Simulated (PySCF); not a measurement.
How methods differ on the ionisation energy of Md⁸³⁺

Md⁸³⁺ [Ar] (1S) → Md⁸⁴⁺ [Ne] 3s2 3p5 (2P), as a difference of total energies. All numbers are calculated (PySCF 2.14, the spin-free X2C one-electron Hamiltonian (Gaussian nucleus), in an even-tempered Gaussian basis (16 s from 32 bohr⁻², ratio 2.5; 13 p from 41 bohr⁻², ratio 2.5; 4 d from 160 bohr⁻², ratio 2.7; 4 f from 240 bohr⁻², ratio 2.7)). Correlated levels: outer shells: 1s2 frozen; virtual orbitals above 40 to 60 times the deepest correlated orbital energy dropped. The calculations carry no spin-orbit coupling.

```csv
method,ionisation energy (eV)
UHF,12609.9
LDA,12608.5
PBE,12610.4
PBE0,12610.9
r2SCAN,12613.0
BHandHLYP,12611.1
r2SCAN0,12612.7
MP2 (outer shells),12611.3
SCS-MP2 (outer shells),12611.1
```

A first-order spin-orbit estimate (lowest level to lowest level, LS coupling) adds -472.7 eV.

Breit and QED terms and the two-electron picture change are absent.

For comparison: 12130 ± 190 eV (theoretical estimate listed by NIST; NIST Atomic Spectra Database, ionization energies).
